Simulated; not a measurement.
[Mn(bpy)2]2+ (C20H16MnN4²⁺), relaxed as a doublet with UKS r2SCAN-D4/def2-SVP, starting from the r2SCAN-D4/def2-SVP geometry of the charge +2 sextet. Force threshold 0.03 eV/Å.

Single mean-field runs in def2-SVP are fitted with def2-universal-jkfit. The charge 2 doublet is spin-contaminated (final ⟨S²⟩ up to 1.76, 0.75 for a pure state). At r2SCAN-D4/def2-SVP a sextet of charge 2 lies 1.71 eV below the doublet, each at its own geometry.

Start:

Cartesian coordinates in Å:
```
Mn 0.000 0.000 -0.002
N 1.739 0.276 1.151
C 1.953 1.272 2.031
C 3.136 1.387 2.756
C 4.132 0.429 2.555
C 3.913 -0.605 1.643
C 2.701 -0.664 0.946
C 2.380 -1.724 -0.041
C 3.257 -2.765 -0.364
C 2.871 -3.722 -1.306
C 1.615 -3.622 -1.908
C 0.790 -2.562 -1.543
N 1.159 -1.639 -0.636
H 1.145 2.000 2.156
H 3.268 2.211 3.461
H 5.076 0.484 3.104
H 4.688 -1.356 1.482
H 4.237 -2.838 0.110
H 3.550 -4.539 -1.565
H 1.276 -4.350 -2.649
H -0.203 -2.445 -1.990
N -0.921 1.437 -1.233
C -0.314 2.159 -2.194
C -0.995 3.094 -2.968
C -2.358 3.284 -2.731
C -2.990 2.538 -1.734
C -2.248 1.613 -0.991
C -2.832 0.776 0.086
C -4.180 0.834 0.459
C -4.645 0.009 1.484
C -3.757 -0.860 2.120
C -2.429 -0.869 1.702
N -1.977 -0.075 0.714
H 0.755 1.977 -2.346
H -0.464 3.658 -3.738
H -2.930 4.009 -3.316
H -4.055 2.682 -1.544
H -4.869 1.515 -0.042
H -5.696 0.047 1.783
H -4.081 -1.522 2.927
H -1.697 -1.535 2.173
```

```json
{"step": "1", "energy (eV)": "-58230.1903", "largest force component (eV/Å)": "0.501", "SCF passes": "186"}
{"step": "2", "energy (eV)": "-58230.2605", "largest force component (eV/Å)": "0.296", "SCF passes": "74"}
{"step": "3", "energy (eV)": "-58230.3398", "largest force component (eV/Å)": "0.135", "SCF passes": "61"}
{"step": "4", "energy (eV)": "-58230.3949", "largest force component (eV/Å)": "0.144", "SCF passes": "124"}
{"step": "5", "energy (eV)": "-58230.4353", "largest force component (eV/Å)": "0.181", "SCF passes": "93"}
{"step": "6", "energy (eV)": "-58230.4734", "largest force component (eV/Å)": "0.186", "SCF passes": "112"}
{"step": "7", "energy (eV)": "-58230.5180", "largest force component (eV/Å)": "0.183", "SCF passes": "95"}
{"step": "8", "energy (eV)": "-58230.5744", "largest force component (eV/Å)": "0.196", "SCF passes": "123"}
{"step": "9", "energy (eV)": "-58230.6254", "largest force component (eV/Å)": "0.190", "SCF passes": "95"}
{"step": "10", "energy (eV)": "-58230.6565", "largest force component (eV/Å)": "0.196", "SCF passes": "90"}
{"step": "11", "energy (eV)": "-58230.6860", "largest force component (eV/Å)": "0.319", "SCF passes": "88"}
{"step": "12", "energy (eV)": "-58230.7068", "largest force component (eV/Å)": "0.338", "SCF passes": "94"}
{"step": "13", "energy (eV)": "-58230.7237", "largest force component (eV/Å)": "0.192", "SCF passes": "73"}
{"step": "14", "energy (eV)": "-58230.7316", "largest force component (eV/Å)": "0.105", "SCF passes": "71"}
{"step": "15", "energy (eV)": "-58230.7349", "largest force component (eV/Å)": "0.063", "SCF passes": "78"}
{"step": "16", "energy (eV)": "-58230.7361", "largest force component (eV/Å)": "0.021", "SCF passes": "60"}
{"step": "17", "energy (eV)": "-58230.7365", "largest force component (eV/Å)": "0.026", "SCF passes": "67"}
```

Force components are those of the run's own axes.

End:

Cartesian coordinates in Å:
```
Mn -0.015 -0.037 -0.016
N 1.360 -0.112 1.426
C 1.333 0.598 2.571
C 2.403 0.620 3.461
C 3.544 -0.125 3.153
C 3.586 -0.849 1.959
C 2.483 -0.819 1.104
C 2.418 -1.506 -0.197
C 3.377 -2.407 -0.666
C 3.190 -3.021 -1.906
C 2.041 -2.729 -2.647
C 1.129 -1.814 -2.128
N 1.313 -1.205 -0.940
H 0.421 1.168 2.772
H 2.338 1.213 4.376
H 4.402 -0.134 3.830
H 4.480 -1.416 1.694
H 4.257 -2.645 -0.065
H 3.929 -3.733 -2.283
H 1.850 -3.201 -3.613
H 0.214 -1.558 -2.672
N -1.003 0.891 -1.482
C -0.496 1.214 -2.688
C -1.189 2.003 -3.602
C -2.455 2.476 -3.250
C -2.979 2.159 -1.995
C -2.231 1.367 -1.122
C -2.662 0.980 0.232
C -3.937 1.212 0.752
C -4.245 0.752 2.035
C -3.274 0.062 2.765
C -2.016 -0.119 2.195
N -1.707 0.337 0.965
H 0.503 0.830 -2.918
H -0.737 2.242 -4.568
H -3.028 3.099 -3.942
H -3.958 2.540 -1.698
H -4.694 1.728 0.159
H -5.242 0.919 2.453
H -3.481 -0.329 3.763
H -1.224 -0.650 2.732
```

By distances, no bond broke or formed. The bond that changes most is Mn1–N33, from 2.10 to 1.99 Å (atoms count from 1).

The force fell under the threshold at step 16, but the optimiser went on. No frequencies were taken in this run, so the end may be a saddle point.

Run time 4.7 min (2 threads of AMD EPYC 7R13 on a shared host and a share (18 GiB) of an NVIDIA H100 80GB HBM3).
